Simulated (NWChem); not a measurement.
System: InNH₅O₂F; SMILES of its parts N.[OH][In]([OH])[F]

```xyz
10

In     0.0196     0.1828     0.1257
F      1.4581    -0.6081     1.2351
O     -1.8794    -0.1053     0.7024
H     -2.2884     0.6819     1.0762
O      0.6078     1.6825    -1.0685
H      1.5235     1.9172    -0.8781
N     -0.1233    -1.7259    -1.1478
H      0.0549    -1.6266    -2.1463
H     -1.0697    -2.0853    -1.0142
H      0.5406    -2.3967    -0.7595
```
Atoms are numbered in this order, from 1.

All runs: NWChem. STO-3G and 3-21G are far too small for this property and stand as cheap habits. Structure relaxed at the PBE0/def2-SVP level. Not confirmed as a minimum by frequencies. def2 effective core potentials on In; no spin-orbit coupling. Field at 589 nm.

For level B3LYP/def2-SVP (core potentials):

| Item | Value |
|---|---|
| isotropic polarisability (bohr³) | 44.1 |
| anisotropy (bohr³) | 8.9 |

Estimate the same quantities for level B3LYP/STO-3G (all-electron, non-relativistic).


- isotropic polarisability (bohr³) = 27.0
- anisotropy (bohr³) = 10.7
